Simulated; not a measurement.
Values are calculated unless marked as measured or tabulated.
Neutral copernicium inside a hard spherical wall (all orbitals vanish at R), configuration held at [Rn] 5f14 6d10 7s2 and not refilled when levels cross. Level of theory: scalar-relativistic Kohn-Sham, PBE, spin-polarised, spherical densities, point nucleus (a radial shooting solver on a logarithmic mesh with Libxc functionals). Eigenvalues in eV for spin up, with the zero of energy where the potential of the charges vanishes at infinity; a dash marks a level that is unbound or too diffuse for the functional's potential to be trusted. A positive occupied level is held by the wall or, in an anion where self-interaction has pushed it up, behind a barrier. The pressure on the wall is -dE/dV.

| R (bohr) | E (hartree) | kinetic (hartree) | e(5f) | e(6p) | e(7s) | e(6d) | e(7p, empty) | e(7d, empty) | pressure (GPa) |
|---|---|---|---|---|---|---|---|---|---|
| free | -47070.1458 | 63574.967 | -72.361 | -61.017 | -9.443 | -8.016 | - | - | 0 |
| 12 | -47070.1458 | 63574.967 | -72.361 | -61.017 | -9.442 | -8.016 | -0.782 | 2.248 | < 0.0001 |
| 10 | -47070.1458 | 63574.967 | -72.359 | -61.015 | -9.441 | -8.014 | -0.691 | 3.108 | 0.000770 |
| 8 | -47070.1453 | 63574.974 | -72.327 | -60.984 | -9.415 | -7.986 | -0.359 | 4.931 | 0.0307 |
| 7 | -47070.1432 | 63574.999 | -72.233 | -60.893 | -9.337 | -7.903 | 0.099 | 6.737 | 0.201 |
| 6 | -47070.1327 | 63575.097 | -71.901 | -60.572 | -9.054 | -7.615 | 1.117 | 9.935 | 1.37 |
| 5 | -47070.0791 | 63575.509 | -70.771 | -59.500 | -8.050 | -6.653 | 3.637 | 16.252 | 10.3 |
| 3.5 | -47069.2637 | 63580.130 | -62.455 | -52.001 | 0.607 | 0.459 | 19.722 | 46.185 | 308 |
| 2 | -47049.2443 | 63666.813 | -2.597 | 1.072 | 109.44 | 66.521 | 178.43 | 255.26 | 31300 |

Time and hardware: 9 timed runs behind this needed 0.33 to 0.53 s of wall time each (median 0.37 s), on one thread (processor not recorded).
